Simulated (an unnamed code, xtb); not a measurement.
**CH2CuGaSi+: which of two structures lies lower**

Structure X is a doublet given by its coordinates and structure Y is a doublet given by its coordinates. Both are isolated ions in the gas phase, relaxed with r2SCAN-D4/def2-SVP.

X (Å):

```xyz
6

C    -0.2451   -1.1884   -1.8326
Cu   -2.8917   -2.7966   -3.7027
Ga    1.7684   -2.0897   -1.9141
Si   -1.7491   -2.1473   -1.9570
H    -0.0678   -0.7307   -0.8399
H    -0.0590   -0.4635   -2.6495
```

Close contacts (Å): C1–Ga3 2.21, C1–Si4 1.79, Cu2–Si4 2.19, C1–H5 1.11, C1–H6 1.11.

Y (Å):

| atom | x (Å) | y (Å) | z (Å) |
| --- | --- | --- | --- |
| C | -0.7285 | -1.0488 | -1.5776 |
| Cu | -4.0449 | -0.3391 | 0.0020 |
| Ga | 0.0040 | -2.7023 | -1.1725 |
| Si | -2.1697 | -1.2661 | -0.6269 |
| H | -0.2949 | -0.2717 | -2.2222 |
| H | 0.5470 | -4.0756 | -0.7978 |

Close contacts (Å): C1–Ga3 1.85, C1–Si4 1.74, Cu2–Si4 2.18, Ga3–Si4 2.66, C1–H5 1.10, Ga3–H6 1.52.

Q: Estimate E(Y) − E(X) at the level CCSD(T)/def2-SVP.

A: Calculated at CCSD(T)/def2-SVP: E(Y) − E(X) = +18.4 kcal/mol, so structure X lies lower.

Level by level:

| level | geometry | E(Y) − E(X) (kcal/mol) | departure from the last row (kcal/mol) | job, with rough time for the two |
| --- | --- | --- | --- | --- |
| r2SCAN-D4/def2-SVP | r2SCAN-D4/def2-SVP | +18.9 | +0.5 | optimisation, 2.8 min |
| HF/def2-SVP | r2SCAN-D4/def2-SVP | +23.6 | +5.2 | part of the CCSD(T) run |
| MP2/def2-SVP | r2SCAN-D4/def2-SVP | +15.4 | −3.0 | part of the CCSD(T) run |
| CCSD(T)/def2-SVP | r2SCAN-D4/def2-SVP | +18.4 |  | single point, 2.3 min |

The levels shown agree on the order. The largest departure from CCSD(T)/def2-SVP is that of HF/def2-SVP, 5.2 kcal/mol. Levels run at GFN2-xTB geometries aren't shown.

With harmonic frequencies from r2SCAN-D4/def2-SVP (ideal gas, rigid rotor, one conformer each, 298.15 K, 1 atm): on the last row, ΔE + ΔZPE = +16.1 kcal/mol. A mode under 50 cm⁻¹ makes harmonic enthalpies and free energies unreliable, so none is given.

Open shells are spin-unrestricted, with notable spin contamination under HF/def2-SVP, MP2/def2-SVP, CCSD(T)/def2-SVP. The correlated steps freeze 20 core orbitals; the filled d shell of Ga is correlated; the last core shell of Cu is correlated, in a basis made for valence electrons. Programs: unnamed code; the last row on 2 threads of Arm Neoverse V2 on a shared host.
